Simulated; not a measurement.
Values are calculated unless marked as measured or tabulated.
Species: Fm54+. Configuration: [Kr] 4d10. Code: a radial shooting solver on a logarithmic mesh with Libxc functionals. Model: non-relativistic Kohn-Sham, LB94 model potential, spin-polarised, spherical densities, point nucleus; relativity is left out, which matters for an element this heavy.

Unscreened Slater integrals over Kohn-Sham orbitals (cm^-1). They are taken over the spin-up orbitals. Empty in this configuration: 5s.

| integral | value |
|---|---|
| F0(4d,4d) | 685980 |
| F2(4d,4d) | 350050 |
| F4(4d,4d) | 238740 |
| F0(4d,4p) | 668910 |
| F2(4d,4p) | 341640 |
| G1(4d,4p) | 410390 |
| G3(4d,4p) | 266650 |
| F0(4d,4s) | 662830 |
| G2(4d,4s) | 310360 |
| F0(4d,3d) | 875790 |
| F2(4d,3d) | 264040 |
| F4(4d,3d) | 133310 |
| G0(4d,3d) | 80757 |
| G2(4d,3d) | 105090 |
| G4(4d,3d) | 83696 |
| F0(4d,5s) | 458990 |
| G2(4d,5s) | 46757 |
| F0(4p,4p) | 655710 |
| F2(4p,4p) | 342550 |
| F0(4p,4s) | 650170 |
| G1(4p,4s) | 436510 |
| F0(4p,3d) | 834530 |
| F2(4p,3d) | 234610 |
| G1(4p,3d) | 74572 |
| G3(4p,3d) | 75406 |
| F0(4p,5s) | 454530 |
| G1(4p,5s) | 47003 |
| F0(4s,4s) | 645290 |
| F0(4s,3d) | 818860 |
| G2(4s,3d) | 69873 |
| F0(4s,5s) | 452760 |
| G0(4s,5s) | 34606 |
| F0(3d,3d) | 1578800 |
| F2(3d,3d) | 816180 |
| F4(3d,3d) | 527920 |
| F0(3d,5s) | 519040 |
| G2(3d,5s) | 25250 |
| F0(5s,5s) | 381740 |

Timing: the calculation behind this took 0.15 s of wall time on one thread (processor not recorded).
